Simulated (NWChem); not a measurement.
Species: BNH6; SMILES of its parts B.N

```xyz
8

B      0.0000     0.0000     0.9258
H      1.1609     0.2125     1.2515
H     -0.7645     0.8992     1.2515
H     -0.3965    -1.1116     1.2515
N      0.0000     0.0000    -0.7099
H      0.6142    -0.7264    -1.0797
H      0.3220     0.8951    -1.0797
H     -0.9362    -0.1687    -1.0797
```
Atoms are numbered in this order, from 1.

Program: NWChem. Pople sets run with spherical d functions. Geometry: optimised at PBE0/def2-SVP. Core excitations by TDA in a window of 1s orbitals, non-relativistic and unshifted: absolute energies depend strongly on the exact-exchange share.

```tsv
level	first 1s excitation (eV)	dipole oscillator strength of the first	first state with f > 0.002 (eV)	dipole oscillator strength of that state
N K edge, PBE/def2-TZVP	382.2	0.0038	382.2	0.0038
N K edge, BHandHLYP/def2-TZVP	400.8	0.0117	400.8	0.0117
B K edge, BHandHLYP/cc-pVTZ	…	…	…	…
B K edge, PBE0/6-311G**	181.2	0.0065	181.2	0.0065
```

Problem. Fill in the missing entries.

Solution. 
- B K edge, BHandHLYP/cc-pVTZ, first 1s excitation (eV): 188.3
- B K edge, BHandHLYP/cc-pVTZ, dipole oscillator strength of the first: 0.0168
- B K edge, BHandHLYP/cc-pVTZ, first state with f > 0.002 (eV): 188.3
- B K edge, BHandHLYP/cc-pVTZ, dipole oscillator strength of that state: 0.0168
